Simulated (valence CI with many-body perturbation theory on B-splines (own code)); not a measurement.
**Energy levels of Cm⁵⁷⁺**

Level of theory: valence CI with perturbative core correlation (CI+MBPT): three valence electrons over a frozen Dirac-Fock core [Kr], radial functions for each j: 7 s, 7 p, 8 d, 6 f, 4 g, 1 h, with the one-electron correlation potential Σ1, the two-electron term Σ2, the three-electron term Σ3, Breit, model QED; selected CI, second order for the rest, scaled by the run's own slope (own B-spline code, finite nucleus).

The last digits are not significant, and no measured levels were compared; by estimate large intervals hold to a few tenths of a per cent, small ones and those within an open d or f shell to about a per cent. The list stops below the first excitations out of the core. Only levels of the ground parity were solved; by the run's estimate the other parity begins above the list, which can be wrong where configurations are misplaced.

Levels 1 to 16 of 16, with energies above the lowest level, (4d3/2^3) J=3/2. "Leading %" is the weight of the configuration and term that name the level; weights of strongly mixed levels are sums over their largest components and can fall short, so below about 35 % the name and the second component can differ from the true leading terms, or belong to a minority configuration. In the jj column 3d3/2^4 stands for four electrons in 3d with j = 3/2. Lifetimes count E1, E2, E3, M1 and M2 decay at the calculated energies, and are blank where another channel may lead or the interval is too uncertain; long ones can be off by a factor of two.

```csv
No.,Configuration,Term,J,E (cm⁻¹),Leading %,Leading jj,g,Lifetime
1,4d³,²D,3/2,0,42,4d3/2^3 (100 %),0.753,
2,4d³,⁴F,5/2,551780,79,4d3/2^2 4d5/2 (100 %),1.060,274 ns
3,4d³,⁴P,3/2,576420,38,4d3/2^2 4d5/2 (100 %),1.154,353 ns
4,4d³,²H,9/2,599560,50,4d3/2^2 4d5/2 (100 %),1.024,
5,4d³,²G,7/2,601440,51,4d3/2^2 4d5/2 (99 %),1.030,205 μs
6,4d³,⁴P,1/2,602220,56,4d3/2^2 4d5/2 (100 %),1.777,949 ns
7,4d³,²D,5/2,711490,51,4d3/2^2 4d5/2 (99 %),1.204,4.00 μs
8,4d³,⁴F,7/2,1143200,72,4d3/2 4d5/2^2 (100 %),1.138,162 ns
9,4d³,⁴F,9/2,1168200,48,4d3/2 4d5/2^2 (99 %),1.129,274 ns
10,4d³,⁴P,3/2,1186800,40,4d3/2 4d5/2^2 (100 %),1.096,149 ns
11,4d³,²P,1/2,1201100,56,4d3/2 4d5/2^2 (100 %),1.544,220 ns
12,4d³,⁴P,5/2,1202100,48,4d3/2 4d5/2^2 (99 %),1.332,256 ns
13,4d³,²H,11/2,1211200,100,4d3/2 4d5/2^2 (100 %),1.082,723 ns
14,4d³,²F,7/2,1248600,74,4d3/2 4d5/2^2 (100 %),1.076,569 ns
15,4d³,²F,5/2,1249900,45,4d3/2 4d5/2^2 (99 %),1.073,441 ns
16,4d³,²D,3/2,1342400,84,4d3/2 4d5/2^2 (99 %),0.850,336 ns
```

The ionisation energy to 4d² ³F2 of the next ion comes out as 3595.2 eV (NIST: 3593 ± 6 eV (theoretical)). All 16 levels together are meant to be complete up to 1578300 cm⁻¹.

Time and hardware: the calculation behind this needed 44 s of wall time on one thread of Arm Neoverse V1. The host was shared, so the time is rough.
